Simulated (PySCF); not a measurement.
InMe2(hfac), C₇H₇F₆InO₂.
SMILES: `[CH3][In]1([CH3])[O]C(=CC(=[O]->1)C(F)(F)F)C(F)(F)F`

Computed with TDDFT PBE0/def2-SVPD, vertical, gas phase, core orbitals frozen in the response, def2 core potentials past Kr (PySCF). The structure is a single PBE0-D3(BJ)/def2-SVP conformer in the gas phase; no vibrational or solvent corrections. Spin–orbit coupling is left out.

Each state is given a Gaussian of 0.5 eV full width at half maximum, with ε(max) = 2.175×10⁸ f / Δν̃ (Δν̃ the width in cm⁻¹). The width is an assumption, not a result. The curve ends short of the highest state used, and states not computed would add to its high-energy end.

```tsv
E (eV)	ε (L mol⁻¹ cm⁻¹)
3.33	5
3.40	15
3.47	41
3.55	112
3.62	243
3.69	470
3.77	875
3.84	1342
3.91	1847
3.98	2281
4.06	2545
4.13	2500
4.20	2226
4.27	1840
4.35	1484
4.42	1462
4.49	1881
4.56	2836
4.64	4539
4.71	6324
4.78	7975
4.85	9046
4.93	9155
5.00	8236
5.07	6647
5.14	4812
5.22	2912
5.29	1671
5.36	860
5.43	400
5.51	157
5.58	92
5.65	123
5.72	258
5.80	602
5.87	1141
5.94	1946
6.01	2979
6.09	4254
6.16	5199
6.23	5766
6.30	5893
6.38	5700
6.45	5595
```

(1) Locate the maxima and give the states behind the curve.

(2) On this curve, what absorbance would a 10⁻⁵ mol/L sample give at 193 nm over a 1 cm path?

(3) Coming from long wavelengths, where does ε first pass 100 L mol⁻¹ cm⁻¹?

Results:

(1) 304 nm (4.08 eV), ε about 2600, made up of S1 (98%); 253 nm (4.90 eV), ε about 9300, made up of S3 (15%) and S4 (85%); 197 nm (6.29 eV), ε about 5900, made up of S5 (14%) and S6 (79%) (ε in L mol⁻¹ cm⁻¹; maxima over ε = 5, shares over 10%). At its high-energy end, 6.45 eV, the curve is still rising (ε about 5600, from S6 and S8). The states used: S1 4.08 eV (f 0.047); S2 4.17 eV (f 0.0007); S3 4.89 eV (f 0.026); S4 4.90 eV (f 0.146); S5 6.23 eV (f 0.016); S6 6.25 eV (f 0.088); S7 6.38 eV (f 0.0001); S8 6.82 eV (f 0.171); S9 6.98 eV (f 0.0002); S10 7.05 eV (f 0.0087).

(2) 193 nm is 6.424 eV, where ε is about 5600 L mol⁻¹ cm⁻¹, so A = ε c l ≈ 0.056 (Beer–Lambert, with the gas-phase spectrum and the assumed width).

(3) At about 350 nm (3.54 eV), 0.54 eV below S1.

Time and hardware: the TDDFT PBE0/def2-SVPD run behind this (23 atoms in its input) took 1.8 min of wall time on 2 threads of AMD EPYC 9R45, with a peak memory of 3.2 GiB. The host was shared, so the time is rough.
